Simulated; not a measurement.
Problem. The mean radii <r> (bohr) of the occupied orbitals of an atom or ion are listed with their occupations. Calculated with a radial shooting solver on a logarithmic mesh with Libxc functionals: Dirac Kohn-Sham, PBEsol, spin-unpolarised, spherical densities, finite nucleus; Fermi nuclear charge, rms radius of each element as measured or else 0.836 A^(1/3) + 0.57 fm.

| orbital | occ. | <r> |
|---|---|---|
| 1s1/2 | 2 | 0.01017 |
| 2s1/2 | 2 | 0.04173 |
| 2p1/2 | 2 | 0.03253 |
| 2p3/2 | 4 | 0.04556 |
| 3s1/2 | 2 | 0.1103 |
| 3p1/2 | 2 | 0.1021 |
| 3p3/2 | 4 | 0.1253 |
| 3d3/2 | 4 | 0.1069 |
| 3d5/2 | 6 | 0.1133 |
| 4s1/2 | 2 | 0.2369 |
| 4p1/2 | 2 | 0.2324 |
| 4p3/2 | 4 | 0.2751 |
| 4d3/2 | 4 | 0.2667 |
| 4d5/2 | 6 | 0.2782 |
| 4f5/2 | 6 | 0.2577 |
| 4f7/2 | 8 | 0.2631 |
| 5s1/2 | 2 | 0.4706 |
| 5p1/2 | 2 | 0.4790 |
| 5p3/2 | 4 | 0.5640 |
| 5d3/2 | 4 | 0.5996 |
| 5d5/2 | 6 | 0.6258 |
| 6s1/2 | 2 | 0.9784 |
| 6p1/2 | 2 | 1.052 |
| 5f5/2 | 6 | 0.7451 |
| 5f7/2 | 8 | 0.7638 |
| 6p3/2 | 4 | 1.299 |
| 7s1/2 | 1 | 2.651 |
| 6d3/2 | 4 | 1.840 |
| 6d5/2 | 5 | 2.033 |

Name the element and its charge. Open shells, if any, fill j = l - 1/2 first.

Solution. Z = 110, darmstadtium, charge 0: Ds in [Rn] 5f14 6d9 7s1. The 1s radius gives Z: for a bare nucleus <r> = (2 gamma + 1)/(2Z) with gamma = sqrt(1 - (Z/c)^2), 0.009967 bohr for Z = 110, and screening makes it slightly larger (0.01017 here). The occupations add up to 110, and the charge is Z minus that.

Cost: the run behind this took 0.23 s of wall time on one thread (processor not recorded).
